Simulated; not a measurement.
Results of a calculation; reference values are marked as such.
All-electron atom: Ac38+ in [Kr] 4d10 4f5. Code: a radial shooting solver on a logarithmic mesh with Libxc functionals. Model: non-relativistic Kohn-Sham, LB94 model potential, spin-polarised, spherical densities, point nucleus; open shells are filled with parallel spins first (spin-orbit coupling, left out, can overturn this in heavy ions); relativity is left out, which matters for an element this heavy.

Normalised radial functions P(r) = r R(r), r in bohr:

r           4s up  4d down  4f down
0.00189    0.2324   0.0001   0.0000
0.002403   0.2815   0.0003   0.0000
0.003055   0.3361   0.0006   0.0000
0.003914   0.3958   0.0013   0.0000
0.004976   0.4518   0.0025   0.0000
0.006326   0.4977   0.0049   0.0001
0.008042   0.5211   0.0096   0.0001
0.01022    0.5051   0.0186   0.0003
0.013      0.4294   0.0351   0.0008
0.01665    0.2683   0.0665   0.0021
0.02117    0.0236   0.1197   0.0049
0.02691   -0.2904   0.2081   0.0113
0.03421   -0.6117   0.3460   0.0255
0.04349   -0.8254   0.5430   0.0553
0.05574   -0.7776   0.7992   0.1175
0.07085   -0.3653   1.0479   0.2302
0.09007    0.3431   1.1894   0.4223
0.1145     1.0267   1.0712   0.7156
0.1456     1.1952   0.5654   1.1030
0.1865     0.4930  -0.3357   1.5290
0.2371    -0.7691  -1.2849   1.8217
0.3015    -1.8036  -1.8694   1.8481
0.3832    -1.9570  -1.8153   1.5551
0.4872    -1.3314  -1.2481   1.0408
0.6243    -0.5552  -0.5711   0.5049
0.7936    -0.1405  -0.1692   0.1698
1.009     -0.0189  -0.0285   0.0347

4s up: eigenvalue -2308.7 eV, 3 radial nodes at r = 0.0216, 0.0808, 0.206 bohr, <r> = 0.363 bohr, 90 % of the charge inside 0.513 bohr. 4d down: eigenvalue -1961.1 eV, 1 radial node at r = 0.171 bohr, <r> = 0.351 bohr, 90 % of the charge inside 0.513 bohr. 4f down (empty): eigenvalue -1674.4 eV, 0 radial nodes, <r> = 0.324 bohr, 90 % of the charge inside 0.488 bohr.

The calculation behind this took 0.16 s of wall time on one thread (processor not recorded).
